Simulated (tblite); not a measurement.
Species: C₄H₄FO₂ (doublet state).
SMILES with atom numbers: `[O:1][CH2:2]/[CH:3]=[C:4](/[F:5])[CH:6]=[O:7]` (hydrogens: H8, H9 on C2; H10 on C3; H11 on C6)

Structure optimised with GFN2-xTB, isolated species. This method treats the open shell by occupation alone, without spin polarisation.

(1) Give the optimised bond lengths and angles.

Results:

(1) 
| bond | length (bohr) | order |
| --- | --- | --- |
| O1–C2 | 2.430 | single |
| C2–C3 | 2.827 | single |
| C3=C4 | 2.545 | double |
| C4–F5 | 2.547 | single |
| C4–C6 | 2.730 | single |
| C6=O7 | 2.305 | double |
| C2–H8 | 2.118 | single |
| C2–H9 | 2.201 | single |
| C3–H10 | 2.044 | single |
| C6–H11 | 2.077 | single |

Orders are formal, as drawn. A selection of angles:
| angle | degrees |
| --- | --- |
| O1–C2–C3 | 119.2 |
| O1–C2–H8 | 114.6 |
| O1–C2–H9 | 111.0 |
| C3–C2–H8 | 109.7 |
| C3–C2–H9 | 103.5 |
| H8–C2–H9 | 95.8 |
| C2–C3–C4 | 122.2 |
| C2–C3–H10 | 117.4 |
| C4–C3–H10 | 120.2 |
| C3–C4–F5 | 120.9 |
| C3–C4–C6 | 123.7 |
| F5–C4–C6 | 115.1 |
| C4–C6–O7 | 123.5 |
| C4–C6–H11 | 115.2 |
| O7–C6–H11 | 121.2 |

Torsions: O1–C2–C3–C4 143° (anticlinal); C2–C3–C4–F5 178° (antiperiplanar); C3–C4–C6–O7 6° (synperiplanar). The mirror-image conformer, all signs reversed, is as good.

C3 (carbon bonded to 2 C and H) is planar (angles 122.2°, 120.2° and 117.4°, sum 359.9°, 0.03 Å off the plane of its three neighbours). Of the pairs four or more bonds apart, O7···H9 is among the closest relative to their van der Waals radii: 1.74 Å, 64 % of the sum of Bondi's values. The 2 C–O bonds span 1.220 Å (C6=O7, drawn double) to 1.286 Å (O1–C2, drawn single), a spread of 0.066 Å. C6 (carbon bonded to C, O and H) is planar (angles 123.5°, 121.2° and 115.2°, sum 359.9°, 0.02 Å off the plane of its three neighbours). C4 (carbon bonded to 2 C and F) is planar (angles 123.7°, 120.9° and 115.1°, sum 359.8°, 0.04 Å off the plane of its three neighbours). The 3 C–C bonds span 1.347 Å (C3=C4, drawn double) to 1.496 Å (C2–C3, drawn single), a spread of 0.149 Å.

Point group: C1 (no symmetry element, even within 0.4 Å). GFN2-xTB frequencies show an imaginary mode (49i cm⁻¹), so the point is no minimum at that level.

These are computed values.

Wall times with 11 atoms in the input: GFN2-xTB harmonic vibrations run, 0.21 s; GFN2-xTB geometry optimisation, 0.27 s. They ran on one thread of Arm Neoverse V1. The times give a sense of scale, and aren't a controlled comparison. The hosts were shared, so the times are rough.
